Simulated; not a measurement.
The numbers below are computed, except where a source is named.
Species: Fm+. Configuration: [Hg] 5f12 6p5.75 7s1 7p0.25 (fractional occupations, a model configuration). Code: a radial shooting solver on a logarithmic mesh with Libxc functionals. Model: scalar-relativistic Kohn-Sham, XLYP, spin-polarised, spherical densities, finite nucleus; open shells are filled with parallel spins first (spin-orbit coupling, left out, can overturn this in heavy ions); Fermi nuclear charge, rms radius 5.89 fm (estimated from 0.836 A^(1/3) + 0.57 fm).

Normalised radial functions P(r) = r R(r), r in bohr:

r	6p up	5f up
0.000815	0.0022	0.0000
0.001338	0.0048	0.0000
0.00218	0.0102	0.0000
0.00358	0.0216	0.0000
0.005833	0.0438	0.0000
0.009578	0.0837	0.0002
0.0156	0.1385	0.0011
0.02562	0.1753	0.0060
0.04174	0.1015	0.0279
0.06854	-0.1325	0.1091
0.1117	-0.2145	0.3067
0.1834	0.1973	0.5313
0.2987	0.1922	0.3166
0.4905	-0.4700	-0.5167
0.7991	0.1150	-1.0271
1.312	0.9233	-0.7461
2.138	0.5838	-0.3142
3.51	0.1159	-0.0809
5.719	0.0056	-0.0103
9.391	0.0000	-0.0003
15.3	0.0000	0.0000

6p up: eigenvalue -33.411 eV, 4 radial nodes at r = 0.0532, 0.151, 0.342, 0.760 bohr, <r> = 1.60 bohr, 90 % of the charge inside 2.32 bohr. 5f up: eigenvalue -13.691 eV, 1 radial node at r = 0.370 bohr, <r> = 1.11 bohr, 90 % of the charge inside 1.79 bohr.

Time and hardware: the calculation behind this needed 0.38 s (wall time) on one thread (processor not recorded).
